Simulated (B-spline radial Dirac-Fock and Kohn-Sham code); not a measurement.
## Relativistic shifts of the levels of Pa⁴⁹⁺

System: protactinium as Pa⁴⁹⁺ in the configuration [Kr] 4d6.

Both columns are ΔSCF binding energies of the configuration average from a B-spline atomic structure program: non-relativistic Hartree-Fock with a point nucleus, and Dirac-Fock with a finite nucleus and the Coulomb interaction alone, averaged over the two j levels with weights 2j+1.

| shell | Hartree-Fock (eV) | Dirac-Fock (eV) | shift (eV) | shift (%) |
| --- | --- | --- | --- | --- |
| 1s | 101220.9 | 115772.0 | +14551.07 | +14.38 |
| 2s | 19654.1 | 23677.3 | +4023.16 | +20.47 |
| 2p | 19063.2 | 20460.6 | +1397.44 | +7.33 |
| 3s | 6713.1 | 7787.9 | +1074.79 | +16.01 |
| 3p | 6432.9 | 6858.7 | +425.84 | +6.62 |
| 3d | 5920.7 | 5913.2 | -7.54 | -0.13 |
| 4s | 3141.0 | 3505.7 | +364.71 | +11.61 |
| 4p | 3006.1 | 3158.5 | +152.41 | +5.07 |
| 4d | 2777.7 | 2790.2 | +12.47 | +0.45 |

Relativity binds 1s, 2s, 2p, 3s, 3p, 4s, 4p, 4d more strongly, among those listed most of all 2s in relative terms, and 3d more weakly, because the contracted s and p shells screen the nucleus better.

Values without a named source are computed, but for edge energies of neutral atoms, which are taken from tables.
